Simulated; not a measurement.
The nobelium ion No2+, 100 electrons, occupied as [Rn] 5f13.5 6d0.5 (fractional occupations, a model configuration). Calculated with a radial shooting solver on a logarithmic mesh with Libxc functionals: Dirac Kohn-Sham, PBEsol, spin-unpolarised, spherical densities, point nucleus; open shells fill j = l - 1/2 first.

Normalised radial functions P(r) = r R(r) (large component), r in bohr:

```
   r/bohr * 6p3/2 (the largest magnitude, 0.886, reaches the edge; | marks zero)
0.0009173                             *
 0.001459                             *
  0.00232                             *
  0.00372                             |*
 0.005916                             |*
 0.009409                             | *
  0.01508                             |   *
  0.02399                             |    *
  0.03816                             |   *
  0.06117                           * |
  0.09729                      *      |
   0.1547                             *
   0.2481                             |         *
   0.3945                      *      |
   0.6275                  *          |
    1.006                             |                 *
      1.6                             |                          *
    2.544                             |           *
    4.079                             | *
    6.488                             *
```

6p3/2: eigenvalue -38.641 eV, 4 radial nodes at r = 0.0548, 0.153, 0.345, 0.763 bohr, <r> = 1.62 bohr, 90 % of the charge inside 2.35 bohr.

Run time: the run behind this took 0.22 s of wall time on one thread of Arm Neoverse V2. The host was shared, so the time is rough.
